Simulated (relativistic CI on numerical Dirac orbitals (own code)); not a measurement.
## Inner-shell lines of Lv XCI

These numbers are calculated, not measured: Dirac-Coulomb-Breit CI, separate exchange-only KLI orbitals for each configuration, a model potential for QED, valence Slater integrals scaled by 0.9 (own radial code, finite nucleus).

Configurations in the expansion (outside the closed core 2s2 2p6 3s2 3p6): 1s2 3d8, 1s 3d8 4p. Levels of other configurations are missing.

The table holds the strongest lines. The upper levels have an inner-shell vacancy. Auger decay, open to those above the ionisation limit, is not computed, and radiative decays to configurations outside the model are missing too. Absolute energies can be off by a few tenths of a per cent, and at this charge the scaling can make term splittings too narrow, so close lines can change order. LS names give the leading component, which can be well under half, for lower levels too. Brackets number the levels in order of energy.

| E (eV) | Upper | Lower | A (s⁻¹) | gA (s⁻¹) |
| --- | --- | --- | --- | --- |
| 208684.7 | 1s 3d8 4p 3G°_5 [10] | 1s2 3d8 3F_4 [1] | 3.72e+15 | 4.09e+16 |
| 208688.1 | 1s 3d8 4p 5D°_4 [11] | 1s2 3d8 3F_4 [1] | 3.52e+15 | 3.17e+16 |
| 208701.5 | 1s 3d8 4p 3H°_5 [23] | 1s2 3d8 1G_4 [6] | 3.74e+15 | 4.11e+16 |
| 208704.1 | 1s 3d8 4p 3G°_4 [20] | 1s2 3d8 3F_3 [4] | 3.64e+15 | 3.28e+16 |
| 208713.1 | 1s 3d8 4p 3F°_4 [27] | 1s2 3d8 1G_4 [6] | 3.42e+15 | 3.08e+16 |
| 209995.6 | 1s 3d8 4p 3G°_5 [46] | 1s2 3d8 3F_4 [1] | 9.41e+15 | 1.04e+17 |
| 209996.6 | 1s 3d8 4p 3P°_2 [55] | 1s2 3d8 1D_2 [2] | 8.86e+15 | 4.43e+16 |
| 209999.7 | 1s 3d8 4p 3D°_3 [56] | 1s2 3d8 1D_2 [2] | 8.24e+15 | 5.76e+16 |
| 209999.9 | 1s 3d8 4p 3D°_3 [48] | 1s2 3d8 3F_4 [1] | 4.57e+15 | 3.20e+16 |
| 210000.1 | 1s 3d8 4p 3F°_4 [49] | 1s2 3d8 3F_4 [1] | 7.04e+15 | 6.34e+16 |
| 210009.7 | 1s 3d8 4p 3F°_3 [72] | 1s2 3d8 1G_4 [6] | 5.52e+15 | 3.86e+16 |
| 210013.9 | 1s 3d8 4p 3D°_2 [63] | 1s2 3d8 3F_3 [4] | 6.16e+15 | 3.08e+16 |
| 210016.9 | 1s 3d8 4p 3D°_3 [76] | 1s2 3d8 3P_2 [5] | 4.98e+15 | 3.48e+16 |
| 210017.3 | 1s 3d8 4p 3P°_2 [77] | 1s2 3d8 3P_2 [5] | 8.08e+15 | 4.04e+16 |
| 210018.0 | 1s 3d8 4p 3G°_4 [65] | 1s2 3d8 3F_3 [4] | 5.37e+15 | 4.83e+16 |
| 210019.8 | 1s 3d8 4p 3F°_3 [68] | 1s2 3d8 3F_3 [4] | 4.51e+15 | 3.16e+16 |
| 210020.1 | 1s 3d8 4p 1H°_5 [81] | 1s2 3d8 1G_4 [6] | 8.45e+15 | 9.29e+16 |
| 210022.1 | 1s 3d8 4p 3D°_2 [87] | 1s2 3d8 3P_1 [7] | 6.93e+15 | 3.47e+16 |
| 210029.8 | 1s 3d8 4p 1G°_4 [89] | 1s2 3d8 1G_4 [6] | 6.24e+15 | 5.62e+16 |
| 210046.7 | 1s 3d8 4p 3G°_3 [97] | 1s2 3d8 3F_2 [8] | 8.05e+15 | 5.64e+16 |

Timing: the run behind this took 0.22 s on one thread (processor not recorded).
